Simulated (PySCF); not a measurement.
# Substituent chemical shifts

Parent skeleton `[CH3:1][C:2]([CH3:3])([CH3:4])[SiH3:5]`; one hydrogen on atom 5 is replaced by X. Hydrogens on one atom are averaged.

Theory: PBE0-D3(BJ)/def2-SVP structure, shieldings: GIAO PBE0/pcSseg-1, in PySCF (one conformer, non-relativistic, gas phase, one averaged value for each set of equivalent atoms).

δ = σ(ref) − σ, references computed at the same level: TMS for $^{13}$C, $^{29}$Si, $^{1}$H.

Parent (X = H): C1/C3/C4 29.3, C2 16.4, Si5 -43.1, H(C1)/H(C3)/H(C4) 1.05, H(Si5) 3.80 ppm. Effects are Δδ = δ(X) − δ(H), positive for deshielding.

Problem. Order these by the shift of H(Si5), most shielded first.
A. X = OiPr
B. X = nPr
C. X = CF=CF2
D. X = ethynyl

Solution. B (+0.02 ppm), D (+0.32 ppm), C (+0.47 ppm), A (+0.82 ppm).

Problem. Order these by the shift of Si5, most shielded first.
A. X = ethynyl
B. X = CH2NH2
C. X = nPr
D. X = CF=CF2
E. X = OiPr
F. X = CH=NMe

Solution. F (-9.4 ppm), A (-3.1 ppm), D (+7.8 ppm), B (+22.7 ppm), C (+31.0 ppm), E (+38.9 ppm).

Timing: 10 timed runs behind this (PBE0/pcSseg-1 NMR shielding; inputs of 17 to 27 atoms) needed 24 s to 2 min of wall time each (median 64 s), on one thread of various Arm Neoverse processors (where recorded). Some hosts were shared, so the times are rough.
